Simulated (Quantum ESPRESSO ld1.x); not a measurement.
Values are calculated unless marked as measured or tabulated.
All-electron atom: Es32+ in [Kr] 4d10 4f14 5s2 5p5 (the NIST ground configuration). Code: ld1.x of Quantum ESPRESSO 7.5. Model: scalar-relativistic Kohn-Sham, LDA (Slater exchange, Perdew-Zunger correlation), spin-polarised, spherical densities, point nucleus; open shells are filled with parallel spins first.

Radial electron density D(r) = 4 pi r^2 rho(r):

r (bohr),D(r) (e/bohr),spin D(r)
0.0006601,20.15,-0.0000456
0.0008595,27.86,-0.0000438
0.00111,37.69,-0.0000170
0.001446,50.67,0.0000767
0.001883,66.72,0.000331
0.002451,85.51,0.000953
0.003192,105.8,0.00239
0.004156,125.3,0.00558
0.005369,139.9,0.0121
0.006991,146.8,0.0254
0.009103,143.5,0.0506
0.01185,133.4,0.0937
0.01544,127.3,0.157
0.0201,138.3,0.227
0.02596,167.1,0.262
0.03381,195.1,0.208
0.04402,192.2,0.0648
0.05732,163.9,0.00455
0.07464,159.5,0.231
0.09719,188.2,0.485
0.1255,181.4,0.230
0.1635,132.2,0.0191
0.2129,126.5,0.733
0.2772,137.5,0.721
0.3609,92.66,-0.00614
0.4662,45.91,1.43
0.6071,23.59,2.58
0.7905,7.710,1.17
1.029,0.8873,0.151
1.34,0.02553,0.00456
1.745,0.0001274,0.0000232

D(r) has 4 maxima, at r = 0.00728, 0.0378, 0.108, 0.262 bohr, and minima at 0.0153, 0.0673, 0.189 bohr, inside which lie 1.82, 10.72, 30.25 electrons.

Run time: the run behind this took 0.98 s (wall time) on one thread (processor not recorded).
